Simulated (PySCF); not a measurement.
Mean polarisability (bohr³) of eight compounds of closed-shell metals: PBE beside B3LYP, computed with PySCF for isolated molecules in the bases named; differences from unrounded values. The eight are the first of their class met in an unordered collection, after screening for sound electronic states; none was chosen by its value. Each molecule has one DFT geometry for both levels.

```csv
molecule,basis,B3LYP,PBE,difference
"Al(H)(Me)2(NH3) (C2H10AlN), SMILES N.[CH3][AlH][CH3] (of its parts, which are bonded in the computed structure), neutral, multiplicity 1",def2-TZVP,64.7,67.2,2.5
"GaHBr₂, SMILES [Br][GaH][Br]",def2-TZVPD,73.8,76.1,2.3
"Al(Cl)(OH)2(NH3) (AlClH₅NO₂), SMILES N.[OH][Al]([Cl])[OH] (of its parts, which are bonded in the computed structure), neutral, multiplicity 1",def2-TZVP,50.6,53.1,2.5
"Al(Cl)2(Me)(OH2) (CH5AlCl2O), SMILES O.[CH3][Al]([Cl])[Cl] (of its parts, which are bonded in the computed structure), neutral, multiplicity 1",def2-TZVP,66.1,68.6,2.5
"Ga(H)2(Me)(NH3) (CH8GaN), SMILES N.[GaH2][CH3] (of its parts, which are bonded in the computed structure), neutral, multiplicity 1",def2-TZVPD,61.2,63.7,2.4
"Al(CF3)(OH)2 (CH2AlF3O2), SMILES [OH][Al]([OH])[C](F)(F)F",def2-TZVP,42.5,45.5,3.0
"C₂H₅ClFGa, SMILES C[CH2][Ga]([F])[Cl]",def2-TZVP,62.9,65.1,2.2
"Ga(H)2(nPr) (C₃H₉Ga), SMILES CC[CH2][GaH2]",def2-TZVP,68.0,70.1,2.1
```

PBE lies below B3LYP in 0 and above it in 8 of the eight; the mean signed difference is 2.4 and the largest 3.0 bohr³.
